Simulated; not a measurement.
The numbers below are computed, except where a source is named.
Species: Fe. Configuration: [Ar] 3d6 4s2.

Level of theory: scalar-relativistic Kohn-Sham, r2SCAN, spin-polarised, spherical densities, finite nucleus; open shells are filled with parallel spins first; meta-GGA in the generalised Kohn-Sham scheme; Fermi nuclear charge, rms radius 3.7377 fm (a radial shooting solver on a logarithmic mesh with Libxc functionals).

Energy parts (eV):
total: -34634.973
kinetic: 35050.203
electron-nucleus: -82821.928
Hartree: 14658.902
exchange-correlation: -1522.151

Orbitals (lengths in bohr, moments of r in powers of bohr; <r^-3> diverges for s and p1/2):
orbital  occ.  eigenvalue (eV)  <r^-3>      <r>
1s down     1        -7022.734       -  0.05847
1s up       1        -7022.715       -  0.05847
2s up       1        -829.4181       -   0.2666
2s down     1        -826.9841       -   0.2661
2p up       3        -704.9958   480.4   0.2356
2p down     3        -703.1445   482.3   0.2351
3s up       1         -99.4338       -   0.8092
3s down     1         -93.8669       -   0.8128
3p up       3         -64.0953   59.70   0.8560
3p down     3         -58.5639   58.47   0.8625
3d up       5          -9.4831   5.029    1.101
4s up       1          -5.8602       -    2.887
4s down     1          -5.0494       -    3.157
3d down     1          -4.5010   4.496    1.247
4p up       0          -1.1216   2.468    3.737
4p down     0          -1.0037   1.693    4.151

The highest occupied level is 3d down at -4.501 eV. For comparison, the ionisation energy in NIST's Atomic Spectra Database is 7.902 eV (measured). In exact Kohn-Sham theory the highest level is minus the ionisation energy, but local and semilocal functionals leave it too shallow, through self-interaction and a potential that decays too fast; potentials with the right tail come closer. Spin moment in Bohr magnetons: 4. Summed over all electrons, <r^2> = 38.84 bohr^2, which gives a Langevin (diamagnetic) susceptibility term of -30.8 x 10^-6 cm^3/mol. The density falls to 0.001 e/bohr^3 at r = 4.49 bohr.

Run time: the calculation behind this took 0.25 s of wall time on one thread (processor not recorded).
